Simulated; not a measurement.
Start from `N[Si]1(O)CO1` and change one atom or group to get `O[Si]1([SeH])CO1`.

PBE0-D4/def2-TZVP geometries, multiplicity 1. Each molecule was computed in one conformer, which needn't be the lowest.

Scalar relativity is left out up to krypton. Spin–orbit coupling is left out; it splits and shifts lone-pair levels of the heavy atoms by tenths of an eV.

```json
{"property": "zero-point energy (PBE0-D4/def2-TZVP) / kJ/mol", "`N[Si]1(O)CO1`": "187.8"}
{"property": "HOMO energy (PBE0/def2-TZVPP) / eV", "`N[Si]1(O)CO1`": "-7.04"}
{"property": "HOMO energy (PBE/def2-TZVPP) / eV", "`N[Si]1(O)CO1`": "-5.65"}
{"property": "size of the dipole moment (ωB97M-V/def2-TZVPP) / D", "`N[Si]1(O)CO1`": "2.02"}
{"property": "LUMO energy (PBE/def2-TZVPP) / eV", "`N[Si]1(O)CO1`": "-0.40"}
{"property": "ideal-gas entropy at 298 K and 1 bar (rigid rotor, harmonic PBE0-D4/def2-TZVP) / J/(mol·K)", "`N[Si]1(O)CO1`": "333"}
```

**Question.** Give the same properties after the change, and the shifts. (Best estimate.)

**Answer.** Computed: 
```
                                                                                  property  `O[Si]1([SeH])CO1`  shift
                                            zero-point energy (PBE0-D4/def2-TZVP) / kJ/mol               141.7  -46.1
                                                        HOMO energy (PBE0/def2-TZVPP) / eV               -7.21  -0.17
                                                         HOMO energy (PBE/def2-TZVPP) / eV               -5.97  -0.32
                                        size of the dipole moment (ωB97M-V/def2-TZVPP) / D                1.54  -0.48
                                                         LUMO energy (PBE/def2-TZVPP) / eV               -1.01  -0.61
ideal-gas entropy at 298 K and 1 bar (rigid rotor, harmonic PBE0-D4/def2-TZVP) / J/(mol·K)                 353     20
```

With PBE0 the HOMO falls by 0.17 eV and the LUMO falls by 0.60 eV, so the gap narrows by about 0.43 eV. PBE moves the HOMO by -0.32 eV and ωB97M-V by -0.04 eV. The zero-point energy changes by -46.1 kJ/mol with -3 modes. Dipoles are sizes alone; their direction can turn.

Positive LUMOs are unbound, so they and the gaps depend on the basis.

Wall-clock times of runs on species here (9 to 10 atoms): PBE0-D4/def2-TZVPP single point (2 runs), 1.9 to 2.2 s each; B97M-V/def2-TZVPP single point (2 runs), 3.6 to 5 s each; wB97M-V/def2-TZVPP single point (2 runs), 5.5 to 8 s each; PBE0-D4/def2-TZVP relaxation (2 runs), 23 to 56 s each; PBE0-D4/def2-TZVP vibrational analysis (2 runs), 79 s to 1.9 min each. They ran on 4 threads of Intel Xeon 6975P-C or Intel Xeon Platinum 8375C. The hosts were shared with other jobs. The program was a development build.
